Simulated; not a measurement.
Values are calculated unless marked as measured or tabulated.
All-electron atom: Fm+ in [Rn] 5f12 7s1. Level of theory: scalar-relativistic Kohn-Sham, r2SCAN, spin-polarised, spherical densities, finite nucleus; open shells are filled with parallel spins first (spin-orbit coupling, left out, can overturn this in heavy ions); meta-GGA in the generalised Kohn-Sham scheme; Fermi nuclear charge, rms radius 5.89 fm (estimated from 0.836 A^(1/3) + 0.57 fm) (a radial shooting solver on a logarithmic mesh with Libxc functionals).

Normalised radial functions P(r) = r R(r), r in bohr:

r           7s up
0.002478   0.0421
0.002908   0.0441
0.003413   0.0455
0.004005   0.0462
0.0047     0.0458
0.005515   0.0442
0.006472   0.0408
0.007595   0.0356
0.008913   0.0281
0.01046    0.0181
0.01227    0.0058
0.0144    -0.0087
0.0169    -0.0246
0.01984   -0.0405
0.02328   -0.0547
0.02732   -0.0647
0.03206   -0.0676
0.03762   -0.0608
0.04415   -0.0427
0.0518    -0.0136
0.06079    0.0232
0.07134    0.0603
0.08305    0.0866
0.09746    0.0940
0.1144     0.0726
0.1342     0.0226
0.1575    -0.0443
0.1848    -0.1045
0.2169    -0.1303
0.2545    -0.1019
0.2987    -0.0212
0.3505     0.0834
0.4114     0.1653
0.4827     0.1800
0.5665     0.1095
0.6648    -0.0255
0.7801    -0.1724
0.9155    -0.2707
1.074     -0.2785
1.261     -0.1870
1.48      -0.0191
1.736      0.1837
2.038      0.3766
2.391      0.5246
2.806      0.6061
3.293      0.6117
3.864      0.5463
4.535      0.4296
5.321      0.2954
6.245      0.1748
7.328      0.0877
8.6        0.0366
10.09      0.0124
11.84      0.0034

7s up: eigenvalue -10.033 eV, 6 radial nodes at r = 0.0131, 0.0551, 0.142, 0.309, 0.647, 1.50 bohr, <r> = 3.50 bohr, 90 % of the charge inside 5.06 bohr.

Run time: the calculation behind this took 0.32 s (wall time) on one thread (processor not recorded).
